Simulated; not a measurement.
Ionisation of neutral lawrencium, [Rn] 5f14 7s2 7p1, to [Rn] 5f14 7s2 as the strength of local exchange is varied. All-electron calculation, scalar-relativistic Kohn-Sham, Slater X-alpha exchange (alpha = 2/3 is LDA exchange), no correlation, spin-polarised, spherical densities, finite nucleus; open shells are filled with parallel spins first (spin-orbit coupling, left out, can overturn this in heavy ions); Fermi nuclear charge, rms radius 5.95 fm (estimated from 0.836 A^(1/3) + 0.57 fm). Program: a radial shooting solver on a logarithmic mesh with Libxc functionals.

| alpha | E(Lr) (hartree) | exchange (hartree) | IE (eV) | -e of the level emptied (eV) | <r> of it (bohr) |
|---|---|---|---|---|---|
| 0.567 | -37379.5485 | -469.2318 | 3.066 | 1.292 (7p) | 5.775 |
| 0.667 | -37463.2627 | -553.3052 | 3.465 | 1.645 (7p) | 5.446 |
| 0.765 | -37545.4962 | -636.0778 | 3.880 | 2.026 (7p) | 5.174 |
| 0.848 | -37615.2927 | -706.4753 | 4.251 | 2.374 (7p) | 4.972 |
| 0.89 | -37650.6636 | -742.2008 | 4.446 | 2.559 (7p) | 4.879 |
| 0.987 | -37732.4877 | -824.9732 | 4.910 | 3.007 (7p) | 4.682 |
| 1.007 | -37749.3819 | -842.0853 | 5.009 | 3.103 (7p) | 4.645 |
| 1.022 | -37762.0577 | -854.9297 | 5.083 | 3.176 (7p) | 4.617 |

NIST Atomic Spectra Database: 4.96 +/- 0.05 eV (measured). The Delta-SCF value meets it near alpha = 1.00. Open shells are spherical and high-spin; term and fine-structure splittings are not resolved. Spin-orbit splitting is averaged out at the scalar-relativistic level.

Run times: 16 timed runs behind this took 0.35 to 0.39 s of wall time each (median 0.36 s), on one thread (processor not recorded).
